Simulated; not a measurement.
Q: All-electron atom: Mt0.8+ in [Rn] 5f14 6d7 7s1.2 (fractional occupations, a model configuration). All-electron calculation, Dirac Kohn-Sham, PBEsol, spin-unpolarised, spherical densities, point nucleus; open shells fill j = l - 1/2 first. Program: a radial shooting solver on a logarithmic mesh with Libxc functionals. Some entries of the table are withheld. Estimate them.

| orbital | occ. | eigenvalue (eV) | <1/r> (bohr^-1) | r(max) (bohr) |
|---|---|---|---|---|
| 1s1/2 | 2 | -178886.5 | 178.2 | 0.005606 |
| 2s1/2 | 2 | -35870.89 | 47.13 | 0.03630 |
| 2p1/2 | 2 | (1) | 46.76 | 0.02420 |
| 2p3/2 | 4 | (2) | 27.82 | 0.03573 |
| 3s1/2 | 2 | -9528.517 | 16.53 | 0.1043 |
| 3p1/2 | 2 | -9016.121 | 16.34 | 0.09538 |
| 3p3/2 | 4 | -6772.680 | 11.29 | 0.1178 |
| 3d3/2 | 4 | -6042.398 | 11.20 | (3) |
| 3d5/2 | 6 | -5647.900 | 10.41 | (4) |
| 4s1/2 | 2 | -2676.682 | 7.019 | 0.2311 |
| 4p1/2 | 2 | -2437.636 | (5) | 0.2261 |
| 4p3/2 | 4 | -1805.606 | (6) | 0.2674 |
| 4d3/2 | 4 | (7) | 4.988 | (8) |
| 4d5/2 | 6 | (9) | 4.709 | (10) |
| 4f5/2 | 6 | -886.3749 | 4.491 | 0.2168 |
| 4f7/2 | 8 | -856.0104 | 4.387 | 0.2214 |
| 5s1/2 | 2 | -674.9274 | 3.222 | (11) |
| 5p1/2 | 2 | -571.8600 | 3.096 | 0.4688 |
| 5p3/2 | 4 | -394.9612 | 2.429 | 0.5477 |
| 5d3/2 | 4 | -250.6100 | 2.221 | 0.5691 |
| 5d5/2 | 6 | -225.3440 | 2.105 | 0.5919 |
| 6s1/2 | 2 | -118.3965 | 1.397 | 0.9315 |
| 6p1/2 | 2 | -83.6045 | 1.272 | 0.9877 |
| 5f5/2 | 6 | -57.9984 | 1.699 | 0.6496 |
| 5f7/2 | 8 | -53.0896 | 1.654 | 0.6630 |
| 6p3/2 | 4 | -50.0120 | 0.9831 | 1.191 |
| 7s1/2 | 1.2 | -14.1569 | 0.4951 | 2.238 |
| 6d3/2 | 4 | -13.5730 | 0.6993 | 1.485 |
| 6d5/2 | 3 | -11.2962 | 0.6437 | 1.584 |

A: 
(1) 2p1/2 eigenvalue (eV): -34715.85
(2) 2p3/2 eigenvalue (eV): -25383.35
(3) 3d3/2 r(max) (bohr): 0.08924
(4) 3d5/2 r(max) (bohr): 0.09478
(5) 4p1/2 <1/r> (bohr^-1): 6.874
(6) 4p3/2 <1/r> (bohr^-1): 5.155
(7) 4d3/2 eigenvalue (eV): -1453.673
(8) 4d3/2 r(max) (bohr): 0.2534
(9) 4d5/2 eigenvalue (eV): -1349.230
(10) 4d5/2 r(max) (bohr): 0.2642
(11) 5s1/2 r(max) (bohr): 0.4624

Time and hardware: the run behind this took 0.25 s (wall time) on one thread (processor not recorded).
